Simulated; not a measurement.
## Cost against result

Saddle point of C2H6AlClO, closed shell (C₂H₆AlClO ([CH3][O][Al]([CH3])[Cl]) → CH₂O ([CH2][O]) + AlCl + CH₄; bonds formed: C2–H5; bonds broken: Al1–C2, Al1–O3, C4–H5), PBE0-D4/def2-TZVP structure:

| atom | x (Å) | y (Å) | z (Å) |
| --- | --- | --- | --- |
| Al1 | -0.5072 | 1.1135 | 1.0131 |
| C2 | 1.2578 | -0.3739 | 0.4793 |
| O3 | -1.1881 | 1.3239 | -0.6539 |
| C4 | -0.8828 | 0.2009 | -1.2727 |
| H5 | 0.2926 | -0.2284 | -0.3382 |
| Cl6 | -1.8098 | -0.0257 | 2.2728 |
| H7 | 2.0764 | 0.3274 | 0.3460 |
| H8 | 1.1507 | -0.6479 | 1.5293 |
| H9 | 1.5016 | -1.3062 | -0.0419 |
| H10 | -1.5249 | -0.6678 | -1.1038 |
| H11 | -0.3661 | 0.2843 | -2.2299 |

Barriers are electronic and count from the start structure reached by relaxing down the imaginary mode.

Basis: as named in each row; cores frozen in the correlated methods. B3LYP uses VWN-RPA correlation. Extrapolation: Hartree–Fock as exp(−7.88 √X), correlation as X^−2.97.

Times are rough, for one single point on 8 threads of a shared host (Intel Xeon 6975P-C).

The estimate by CCSD(T) at an estimated basis limit (MP2 extrapolated from triple and quadruple zeta, plus CCSD(T) − MP2 in triple zeta) is 92.04 kcal/mol.

| method | basis | time (s) | barrier (kcal/mol) | method less estimate |
| --- | --- | --- | --- | --- |
| HF | STO-3G | under 1 | 153.96 | 61.93 |
| PBE-D4 | STO-3G | under 1 | 91.08 | -0.96 |
| SPW92 | def2-SVP | under 1 | 72.61 | -19.42 |
| B3LYP-D4 | 6-31G | under 1 | 89.59 | -2.45 |
| PBE-D4 | def2-SVP | under 1 | 75.62 | -16.42 |
| PBE0-D4 | def2-SVP | under 1 | 89.22 | -2.82 |
| SPW92 | def2-TZVPP | under 1 | 74.17 | -17.87 |
| PBE-D4 | def2-TZVPP | under 1 | 77.07 | -14.97 |
| BLYP-D4 | def2-TZVPP | under 1 | 80.13 | -11.90 |
| PBE0-D4 | def2-TZVPP | 1 | 89.89 | -2.15 |
| B3LYP-D4 | def2-TZVPP | 1 | 90.49 | -1.55 |
| BHLYP-D4 | def2-TZVPP | 1 | 105.83 | 13.79 |
| wB97M-V | def2-SVP | 1 | 98.57 | 6.53 |
| r2SCAN-D4 | def2-TZVPP | 1 | 86.38 | -5.66 |
| CAM-B3LYP-D4 | def2-TZVPP | 1 | 100.33 | 8.29 |
| r2SCAN0-D4 | def2-TZVPP | 2 | 95.67 | 3.63 |
| B2PLYP | def2-TZVPP | 2 | 92.69 | 0.65 |
| PBE-QIDH | def2-TZVPP | 2 | 97.26 | 5.23 |
| wB97X-V | def2-TZVPP | 2 | 103.84 | 11.80 |
| wB97M-V | def2-TZVPP | 2 | 99.03 | 6.99 |
| CCSD(T) | def2-SVP | 3 | 92.36 | 0.32 |
| B97M-V | def2-TZVPP | 3 | 90.56 | -1.48 |
| RPA on PBE | def2-TZVPP | 4 | 89.37 | -2.67 |
| MP2 | def2-QZVPP | 17 | 91.66 | -0.38 |
| CCSD(T) | def2-TZVPP | 47 | 91.70 | -0.34 |

All methods are single points on the PBE0-D4 structures.

The T1 diagnostic stays at or below 0.018. The restricted Hartree–Fock reference is unstable towards an unrestricted one at one or more of these structures. The program raised a doubt about the electronic state. A large double-excitation amplitude points to some diradical character; no triplet was computed.

Labels in which every atom is bracketed show which atoms are joined, not bond orders.
